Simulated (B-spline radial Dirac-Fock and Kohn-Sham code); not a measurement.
Level of theory: relaxed Dirac-Fock hole states (ΔSCF) with Breit and QED corrections and a finite nucleus; an atomic code on a B-spline grid. The model has no electron correlation.

**Question.** An atom or ion in its tabulated ground configuration has these computed binding energies (the last is its least bound level). Which is it?

| level | binding energy (eV) |
| --- | --- |
| 2p3/2 | 10047.9 |
| 3s | 2880.8 |
| 3p1/2 | 2637.7 |
| 4s | 735.0 |
| 4p3/2 | 570.6 |
| 4f | 183.8 |
| 5p | 178.3 |

**Answer.** Ta⁹⁺: Z = 73 with 64 electrons, [Kr] 4d10 4f13 5s2 5p3.

**Question.** Identify the element and charge state from the binding energies below (tabulated ground configuration; the least bound level is included).

| level | binding energy (eV) |
| --- | --- |
| K | 159158.6 |
| L1 | 38599.1 |
| L2 | 37747.4 |
| L3 | 31162.3 |
| M1 | 15628.6 |

**Answer.** No⁹⁰⁺: Z = 102 with 12 electrons, [Ne] 3s2. The hydrogen-like estimate √(E/Ry) = 108.2 for the K level lies 6.2 above Z (screening lowers it, relativity raises it); the outermost level, at 15628.6 eV, fixes the charge.

**Question.** Identify the element and charge state from the binding energies below (tabulated ground configuration; the least bound level is included).

```tsv
level	binding energy (eV)
K	32379.3
L1	6525.3
L2	6218.3
M1	2445.3
M2,3	2288.5
```

**Answer.** Sb³⁴⁺: Z = 51 with 17 electrons, [Ne] 3s2 3p5. The hydrogen-like estimate √(E/Ry) = 48.8 for the K level lies 2.2 below Z (screening lowers it, relativity raises it); the outermost level, at 2288.5 eV, fixes the charge.

**Question.** An atom or ion in its tabulated ground configuration has these computed binding energies (the last is its least bound level). Which is it?

```tsv
level	binding energy (eV)
2s	16052.9
3p1/2	3743.1
3p3/2	3254.9
4d3/2	619.1
5s	324.3
4f7/2	316.5
5d	179.5
```

**Answer.** Pb¹⁰⁺: Z = 82 with 72 electrons, [Xe] 4f14 5d4.
